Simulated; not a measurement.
Q: The mean radii <r> (bohr) of the occupied orbitals of an atom or ion are listed with their occupations. Method: Dirac Kohn-Sham, revPBE, spin-unpolarised, spherical densities, point nucleus; computed with a radial shooting solver on a logarithmic mesh with Libxc functionals.

| orbital | occ. | <r> |
|---|---|---|
| 1s1/2 | 2 | 0.01044 |
| 2s1/2 | 2 | 0.04296 |
| 2p1/2 | 2 | 0.03382 |
| 2p3/2 | 4 | 0.04655 |
| 3s1/2 | 2 | 0.1134 |
| 3p1/2 | 2 | 0.1055 |
| 3p3/2 | 4 | 0.1282 |
| 3d3/2 | 4 | 0.1095 |
| 3d5/2 | 6 | 0.1158 |
| 4s1/2 | 2 | 0.2439 |
| 4p1/2 | 2 | 0.2403 |
| 4p3/2 | 4 | 0.2822 |
| 4d3/2 | 4 | 0.2742 |
| 4d5/2 | 6 | 0.2856 |
| 4f5/2 | 6 | 0.2655 |
| 4f7/2 | 8 | 0.2709 |
| 5s1/2 | 2 | 0.4868 |
| 5p1/2 | 2 | 0.4979 |
| 5p3/2 | 4 | 0.5825 |
| 5d3/2 | 4 | 0.6226 |
| 5d5/2 | 6 | 0.6491 |
| 6s1/2 | 2 | 1.024 |
| 6p1/2 | 2 | 1.111 |
| 5f5/2 | 6 | 0.7929 |
| 6p3/2 | 4 | 1.355 |
| 5f7/2 | 8 | 0.8134 |
| 6d3/2 | 2 | 1.826 |
| 7s1/2 | 1 | 2.491 |
| 6d5/2 | 3 | 1.942 |

Name the element and its charge. Open shells, if any, are shared by 2j + 1.

A: Z = 108, hassium, charge +2: Hs2+ in [Rn] 5f14 6d5 7s1. The 1s radius gives Z: for a bare nucleus <r> = (2 gamma + 1)/(2Z) with gamma = sqrt(1 - (Z/c)^2), 0.01033 bohr for Z = 108, and screening makes it slightly larger (0.01044 here). The occupations add up to 106, and the charge is Z minus that.

Run time: the calculation behind this needed 0.35 s on one thread (processor not recorded).
